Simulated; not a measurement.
Reactions of CH6OSi2 (`[SiH3][SiH]1CO1`).

Computed with an electronic-structure code on PBE0-D4/def2-TZVP structures; ΔE is electronic, products minus reactants. CCSD(T)/CBS is the MP2 limit (def2-TZVPP, def2-QZVPP) plus CCSD(T) − MP2 in def2-TZVPP, frozen cores. This one scheme is used for every species. Double bonds are as drawn, so ΔE can hold a change between cis and trans. Functionals use def2-TZVPP. For As, Br, Ge outer-core shells are correlated without core-valence functions, which leaves a few kJ/mol of doubt a bond. Scalar relativity is left out up to krypton. One conformer a species, not always the lowest.

| reaction | CCSD(T)/CBS(def2) (kJ/mol) |
| --- | --- |
| `[SiH3][SiH]1CO1` + `N=[C](F)[AlH2]` → `N=[C]([AlH2])[SiH3]` + `F[SiH]1CO1` | -152 |
| `[SiH3][SiH]1CO1` + `SS` → `SS[SiH]1CO1` + SiH₄ | -68 |
| `[SiH3][SiH]1CO1` + `NC/N=C/S` → `NC/N=C/[SiH3]` + `S[SiH]1CO1` | -69 |
| `[SiH3][SiH]1CO1` + `O[Si](O)(Cl)[SiH2]Cl` → `Cl[SiH2][SiH]1CO1` + `O[SiH](O)[SiH2]Cl` | 32 |
| `[SiH3][SiH]1CO1` + `BrC(Br)Br` → `Br[SiH]1CO1` + `[SiH3]C(Br)Br` | -175 |
| `[SiH3][SiH]1CO1` + `[SiH3][NH][AlH][Cl]` → `[Cl][AlH][SiH]1CO1` + `[SiH3]N[SiH3]` | ? |
| `[SiH3][SiH]1CO1` + `CB(O)F` → `CB(O)[SiH]1CO1` + `F[SiH3]` | 44 |
| `[SiH3][SiH]1CO1` + `CN([SiH3])[AsH2]` → `[AsH2][SiH]1CO1` + `CN([SiH3])[SiH3]` | ? |
| `[SiH3][SiH]1CO1` + `BB[SiH2]F` → `B[SiH]1CO1` + `F[SiH2]B[SiH3]` | ? |
| `[SiH3][SiH]1CO1` + `S[S][GeH3]` → `SS[SiH]1CO1` + `[SiH3][GeH3]` | -39 |

(1) Fill in the missing values. (Estimate.)

Largest T1 diagnostic: 0.018, for `B[SiH]1CO1`.

Results:

(1) Computed: `[SiH3][SiH]1CO1` + `[SiH3][NH][AlH][Cl]` → `[Cl][AlH][SiH]1CO1` + `[SiH3]N[SiH3]`: +50.2 kJ/mol; `[SiH3][SiH]1CO1` + `CN([SiH3])[AsH2]` → `[AsH2][SiH]1CO1` + `CN([SiH3])[SiH3]`: -116.2 kJ/mol; `[SiH3][SiH]1CO1` + `BB[SiH2]F` → `B[SiH]1CO1` + `F[SiH2]B[SiH3]`: +41.7 kJ/mol.

Wall times of runs on species here (4 to 13 atoms): PBE0-D4/def2-TZVPP single point (30 runs), 0.45 to 11 s each on 2 to 4 threads, plus one NVIDIA H100 GPU for one of the runs; PBE0-D4/def2-TZVP vibrational analysis (23 runs), 7.5 s to 4.4 min each on 2 to 4 threads. They ran on various AMD EPYC, Arm Neoverse and Intel Xeon processors (where recorded). Some hosts and some GPUs were shared, so the times are rough. The program was a development build.
